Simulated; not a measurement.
The numbers below are computed, except where a source is named.
Problem. The uranium ion U35+, configuration [Kr] 4d10 4f11. Level of theory: Dirac Kohn-Sham, exchange-only PBE, spin-unpolarised, spherical densities, finite nucleus; open shells fill j = l - 1/2 first; Fermi nuclear charge, rms radius 5.8571 fm (a radial shooting solver on a logarithmic mesh with Libxc functionals).

Spin-orbit splittings of the eigenvalues, e(l+1/2) - e(l-1/2), with zeta = 2 splitting/(2l+1) and mean radii in bohr:

| shell | occ. | splitting (eV) | zeta (eV) | <r> j=l-1/2 | <r> j=l+1/2 |
|---|---|---|---|---|---|
| 2p | 6 | 3830 | 2554 | 0.04575 | 0.05596 |
| 3p | 6 | 887.1 | 591.4 | 0.1379 | 0.1561 |
| 3d | 10 | 180.6 | 72.22 | 0.1345 | 0.1399 |
| 4p | 6 | 244.5 | 163.0 | 0.3111 | 0.3441 |
| 4d | 10 | 46.65 | 18.66 | 0.3370 | 0.3464 |
| 4f | 11 | ? | ? | 0.3255 | 0.3297 |

Estimate the 4f splitting.

Solution. 13.00 eV (zeta = 3.714 eV).

Run time: the calculation behind this needed 0.12 s of wall time on one thread (processor not recorded).
